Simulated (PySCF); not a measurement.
One ligand Y is varied and pulled off as a radical: Hf(OCH3)3–Y. Gas-phase values, no solvent. One relaxed conformer stands for each flexible species; it need not be the lowest. Multiplicities are imposed; where one is given, others were not computed. Strings in code marks are SMILES.

The HOMO from two functionals at the same geometries (r2SCAN-D4/def2-SVP), both in PySCF: PBE-D3(BJ)/def2-TZVP and TPSSh-D3(BJ)/def2-TZVP. 

| species | PBE-D3(BJ)/def2-TZVP (eV) |
|---|---|
| Y = Cl | -6.45 |
| Y = F ([Hf(OCH3)3(F)]) | -6.32 |
| Y = OH ([Hf(OCH3)3(OH)]) | -5.98 |

Problem. What does TPSSh-D3(BJ)/def2-TZVP give for each?

Solution. 
- Y = Cl: -7.16
- Y = F ([Hf(OCH3)3(F)]): -7.02
- Y = OH ([Hf(OCH3)3(OH)]): -6.68
Over these rows, drawn at random from the members with no instability flagged (it was tested for open shells, ions and some series alone), PBE minus TPSSh-D3(BJ): mean +0.70 eV, from +0.70 eV to +0.71 eV.
